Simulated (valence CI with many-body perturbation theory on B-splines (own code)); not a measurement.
# Questions on Db91+

Level of theory: configuration interaction combined with many-body perturbation theory (CI+MBPT): four valence electrons over a frozen Dirac-Fock core [Ne], a basis of 9 s, 9 p, 8 d, 6 f, 3 g, 1 h functions for each j, with the one-electron correlation potential Σ1, the two-electron term Σ2, the three-electron term Σ3, Breit, model QED; selected CI, second order for the rest, scaled by the run's own slope (own B-spline code, finite nucleus).

The last digits are not significant, and no measured levels were compared; by estimate large intervals hold to a few tenths of a per cent, small ones and those within an open d or f shell to about a per cent.

Levels are named by their leading jj configuration (3d3/2^4 stands for four electrons in 3d with j = 3/2), which in mixed levels can hold well under half, so a name can repeat and another be missing.

Rates and lifetimes use the calculated energies. Strong lines usually hold to 10 to 20 %, long lifetimes can be off by a factor of two.

(1) What is the ground level?

(2) How well does LS coupling describe the low levels?

(3) Name the longest-lived excited levels whose lifetime is computed, and their main decay.

(4) Where does the other parity begin?

(5) What is the ionisation energy?

(6) What are the static dipole polarisabilities of the lowest levels?

## Answers

(1) (3s^2 3p1/2^2) J=0, composition 67 % 3s2.3p2 3P + 33 % 3s2.3p2 1S.

(2) Among the lowest 20 levels the leading LS term, summed over configurations, holds 58 % on average. For single configurations the figures are 53 % in LS and 91 % in jj coupling. Terms mix most in the J = 2 level at 25696 × 10³ cm⁻¹, where the leading one holds 26 %.

(3) (3s^2 3p1/2 3p3/2) J=2 at 16817 × 10³ cm⁻¹ lives 208 ps, mostly by E2 to (3s^2 3p1/2^2) J=0.

(4) At (3s 3p1/2^2 3p3/2) J=2, 19190 × 10³ cm⁻¹.

(5) 16167 eV; NIST lists 16200 ± 300 eV (theoretical).

(6) (3s^2 3p1/2^2) J=0 0.000239 bohr³, of which the core gives 8.49e-06.

The run behind this took 35 s (wall time) on one thread of Arm Neoverse V1. The host was shared with other jobs, which can slow a run.
